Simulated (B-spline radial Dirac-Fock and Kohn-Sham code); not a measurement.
These are calculated numbers from a radial B-spline solver; the model is Dirac-Fock densities.

Q: This computed X-ray form factor belongs to an atom or ion in its tabulated ground configuration. Which?

```
sin θ/λ (Å⁻¹)      f₀
          0.1  27.957
         0.15  27.903
         0.22  27.792
         0.28  27.665
         0.34  27.507
         0.64  26.306
         0.97  24.310
         1.81  17.678
         6.36   4.213
```

A: Pb⁵⁴⁺, with 28 electrons in [Ar] 3d10. f₀ tends to the number of electrons as s goes to zero, which the first rows give only roughly, and the rate of fall reflects the nuclear charge, 82.

Q: This computed X-ray form factor belongs to an atom or ion in its tabulated ground configuration. Which?

```csv
sin θ/λ (Å⁻¹),f₀
0.35,6.985
0.8,6.921
0.9,6.900
1,6.877
1.4,6.762
1.6,6.692
2,6.528
4,5.373
5,4.709
```

A: Np⁸⁶⁺, with 7 electrons in [He] 2s2 2p3. f₀ tends to the number of electrons as s goes to zero, which the first rows give only roughly, and the rate of fall reflects the nuclear charge, 93.
